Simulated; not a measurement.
Lv1.25+, 114.75 electrons, occupied as [Rn] 5f14 6d10 7s2 7p(up 1.5, down 1.25) (fractional occupations, a model configuration). All-electron calculation, scalar-relativistic Kohn-Sham, PBE, spin-polarised, spherical densities, finite nucleus; Fermi nuclear charge, rms radius 6.12 fm (estimated from 0.836 A^(1/3) + 0.57 fm). Program: a radial shooting solver on a logarithmic mesh with Libxc functionals.

X-ray form factor f0, the Fourier transform of the density (f0(0) = 114.75):

sin(theta)/lambda (1/angstrom)  f0 (electrons)
0.05                                   113.357
0.1                                    109.654
0.15                                   104.655
0.2                                     99.225
0.25                                    93.843
0.3                                     88.715
0.4                                     79.478
0.5                                     71.631
0.6                                     65.000
0.8                                     54.490
1                                       46.594
1.25                                    39.323
1.5                                     34.022
2                                       26.278

Run time: the calculation behind this took 0.46 s of wall time on one thread (processor not recorded).
